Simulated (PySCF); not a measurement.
Constitutional and geometric isomers with formula C2H6OSi. All species are isolated molecules in the gas phase. One relaxed conformer stands for each flexible species; it need not be the lowest. Strings in code marks are SMILES.

All values below come from B3LYP-D3(BJ)/def2-TZVP (PySCF). B3LYP has the VWN-RPA correlation part, as in Gaussian. Delta-SCF ions had no search for a lower state. 

A: `O[Si](C)=C` (C–Si–O–H torsion 0°)
B: `[SiH](/O)=C/C` (C–Si–O–H torsion 0°)
C: `C1[SiH2]CO1`
D: `[SiH2]1CCO1`
E: `COC=[SiH2]` (C–O–C–Si torsion 0°)
F: `CC(O)=[SiH2]` (Si–C–O–H torsion 17°)

### Question
A design calls for the highest vertical ionisation energy (Delta-SCF) in this set. Which member fits?

### Answer
D (10.09 eV); next is C (9.59 eV).
